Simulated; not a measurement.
The numbers below are computed, except where a source is named.
Species: Np V. Configuration: [Rn] 5f3.

Level of theory: scalar-relativistic Kohn-Sham, LDA (Slater exchange, Perdew-Wang correlation), spin-polarised, spherical densities, point nucleus; open shells are filled with parallel spins first (spin-orbit coupling, left out, can overturn this in heavy ions) (a radial shooting solver on a logarithmic mesh with Libxc functionals).

Energy parts (hartree):
| part | energy |
|---|---|
| total | -28750.4292 |
| kinetic | 34010.6242 |
| electron-nucleus | -72847.0582 |
| Hartree | 10551.7989 |
| exchange-correlation | -465.7941 |

Orbitals (lengths in bohr, moments of r in powers of bohr; <r^-3> diverges for s and p1/2):
| orbital | occ. | eigenvalue (hartree) | <1/r> | <r^-3> |
|---|---|---|---|---|
| 1s down | 1 | -4379.830 | 125.4 | - |
| 1s up | 1 | -4379.830 | 125.4 | - |
| 2s up | 1 | -823.5661 | 29.55 | - |
| 2s down | 1 | -823.5655 | 29.55 | - |
| 2p up | 3 | -681.5943 | 24.48 | 49740 |
| 2p down | 3 | -681.5938 | 24.48 | 49740 |
| 3s up | 1 | -209.7957 | 10.87 | - |
| 3s down | 1 | -209.7843 | 10.87 | - |
| 3p up | 3 | -170.5216 | 9.454 | 12120 |
| 3p down | 3 | -170.5098 | 9.454 | 12120 |
| 3d up | 5 | -137.1040 | 8.763 | 1333 |
| 3d down | 5 | -137.0945 | 8.763 | 1333 |
| 4s up | 1 | -54.89730 | 4.749 | - |
| 4s down | 1 | -54.88869 | 4.749 | - |
| 4p up | 3 | -42.07894 | 4.161 | 3206 |
| 4p down | 3 | -42.07099 | 4.161 | 3206 |
| 4d up | 5 | -29.41452 | 3.760 | 322.1 |
| 4d down | 5 | -29.40582 | 3.760 | 322.1 |
| 4f up | 7 | -16.05482 | 3.418 | 72.31 |
| 4f down | 7 | -16.04257 | 3.419 | 72.32 |
| 5s up | 1 | -13.44959 | 2.153 | - |
| 5s down | 1 | -13.40984 | 2.156 | - |
| 5p up | 3 | -9.45171 | 1.853 | 773.4 |
| 5p down | 3 | -9.40107 | 1.857 | 777.1 |
| 5d up | 5 | -5.30694 | 1.542 | 63.74 |
| 5d down | 5 | -5.24581 | 1.546 | 64.13 |
| 6s up | 1 | -3.23536 | 0.9412 | - |
| 6s down | 1 | -3.17498 | 0.9363 | - |
| 6p up | 3 | -2.21782 | 0.7671 | 141.0 |
| 6p down | 3 | -2.17099 | 0.7599 | 137.4 |
| 5f up | 3 | -1.56157 | 1.030 | 7.097 |
| 5f down | 0 | -1.49913 | 1.024 | 7.025 |
| 6d up | 0 | -1.23787 | 0.5562 | 8.261 |
| 6d down | 0 | -1.21179 | 0.5475 | 7.894 |
| 7s up | 0 | -1.14742 | 0.4356 | - |
| 7s down | 0 | -1.13275 | 0.4318 | - |

The highest occupied level is 5f up at -42.493 eV. The density falls to 0.001 e/bohr^3 at r = 3.39 bohr.

Run time: the run behind this took 0.37 s on one thread (processor not recorded).
